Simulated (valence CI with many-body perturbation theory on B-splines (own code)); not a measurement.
## Hs69+: E2, M1 decay

Level of theory: relativistic CI+MBPT: three valence electrons over a frozen Dirac-Fock core [Kr], radial functions for each j: 9 s, 9 p, 10 d, 8 f, 5 g, 3 h, 1 i, with the one-electron correlation potential Σ1, the two-electron term Σ2, the three-electron term Σ3, Breit, model QED; selected CI, second order for the rest (own B-spline code, finite nucleus).

The last digits are not significant, and no measured levels were compared; by estimate large intervals hold to a few tenths of a per cent, small ones and those within an open d or f shell to about a per cent. The list stops below the first excitations out of the core. Only levels of the ground parity were solved; by the run's estimate the other parity begins above the list, which can be wrong where configurations are misplaced.

Lines 1 to 9 of 9 in falling wavelength, among levels below 1910100 cm⁻¹, chosen from the decays that carry over 1 % of a level's rate. Wavelengths and rates use the calculated energies. Electric multipoles are in the length gauge, E1 and E2 with the static RPA response of the core. S is in atomic units (e²a₀⁴ for E2 and M2, e²a₀⁶ for E3), for M1 in squared Bohr magnetons. Weak lines are less certain than strong ones. Lines between different terms over intervals too small for the method are left out, as are lines whose strength nearly cancels. The highest levels of a list are the least certain.

Levels are named by their leading jj configuration (3d3/2^4 stands for four electrons in 3d with j = 3/2), which in mixed levels can hold well under half, so a name can repeat and another be missing. Letters in brackets count levels of one name in rising energy.

| λ vac (nm) | Upper | Lower | Type | A (s⁻¹) | S (a.u.) |
| --- | --- | --- | --- | --- | --- |
| 183.6 | (4d3/2^2 4d5/2) J=9/2 | (4d3/2^2 4d5/2) J=5/2 [a] | E2 | 1.85e-04 | 3.45e-05 |
| 170.1 | (4d3/2^2 4d5/2) J=7/2 | (4d3/2^2 4d5/2) J=5/2 [a] | M1 | 1.82e+03 | 2.65e+00 |
| 9.714 | (4d3/2^2 4d5/2) J=5/2 [a] | (4d3/2^3) J=3/2 | M1 | 2.27e+07 | 4.63e+00 |
| 9.455 | (4d3/2^2 4d5/2) J=3/2 | (4d3/2^3) J=3/2 | M1 | 1.75e+07 | 2.20e+00 |
| 9.190 | (4d3/2^2 4d5/2) J=7/2 | (4d3/2^3) J=3/2 | E2 | 3.94e+04 | 1.84e-03 |
| 9.188 | (4d3/2^2 4d5/2) J=1/2 | (4d3/2^3) J=3/2 | M1 | 6.40e+06 | 3.68e-01 |
| 9.188 | (4d3/2^2 4d5/2) J=1/2 | (4d3/2^3) J=3/2 | E2 | 9.19e+04 | 1.07e-03 |
| 8.194 | (4d3/2^2 4d5/2) J=5/2 [b] | (4d3/2^3) J=3/2 | M1 | 1.27e+06 | 1.55e-01 |
| 8.194 | (4d3/2^2 4d5/2) J=5/2 [b] | (4d3/2^3) J=3/2 | E2 | 3.62e+04 | 7.16e-04 |

Time and hardware: the run behind this took 54 s (wall time) on one thread of Arm Neoverse V1. The host was shared with other jobs.
